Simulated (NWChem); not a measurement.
|  | SMILES | formula | geometry optimised at |
|---|---|---|---|
| A | [Cl][Sb]([Cl])[Br] | SbBrCl2 | PBE-D3(BJ)/def2-SVP |
| B | [SiH3][InH2] | InSiH5 | PBE0/def2-SVP |
| C | [Bi]([F])([Cl])[Cl] | BiCl2F | PBE-D3(BJ)/def2-SVP |
| D | [PH3]->[Cu][I] | CuPH3I | PBE0/def2-SVP |

Task: Rank by lowest singlet excitation energy, lowest first, as NWChem gives it at B3LYP/def2-SVP, TDA; def2 core potentials past Kr.

Result: B (3.87 eV), D (4.32 eV), A (4.78 eV), C (5.11 eV)
